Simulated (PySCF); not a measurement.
## Substituent effects on chemical shifts

Parent skeleton `[SiH3:1][c:2]1[cH:3][cH:4][cH:5][o:6]1`; one hydrogen on atom 4 is replaced by X. Hydrogens on one atom are averaged.

[PySCF: GFN2-xTB geometry; NMR shieldings at PBE0/pcSseg-1/GIAO; non-relativistic; fast rotation and ring inversion assumed for equivalent nuclei; single conformer; isolated molecule]

References, each an isolated molecule treated in the same way: 29Si (σ = 349.16 ppm), 13C (σ = 186.93 ppm), 1H (σ = 31.72 ppm) against TMS; H2O for 17O (σ = 336.08 ppm).

Parent (X = H): Si1 -86.9, C2 152.8, C3 130.6, C4 116.8, C5 154.2, O6 323.2, H(Si1) 4.47, H(C3) 7.12, H(C5) 7.90 ppm. Effects are Δδ = δ(X) − δ(H), positive for deshielding.

Order these by the shift of H(C3), most shielded first.
A. X = nPr
B. X = CHF2
C. X = SOCH3
D. X = cBu
E. X = COOH

Answers

C (-0.38 ppm), A (-0.17 ppm), B (-0.03 ppm), D (+0.17 ppm), E (+0.49 ppm).

Unscaled 17O shifts of doubly bonded oxygen tend to come out too high, by tens of ppm or more. Experimental scales use liquid or dissolved standards, which lie at an offset from isolated H2O (liquid H2O: subtract about 36 ppm).

Time and hardware: 10 timed runs behind this (PBE0/pcSseg-1 NMR shielding; inputs of 12 to 24 atoms) needed 14 s to 2.1 min of wall time each (median 71 s), on one thread of various Arm Neoverse and Intel Xeon processors (where recorded). Some hosts were shared with other jobs.
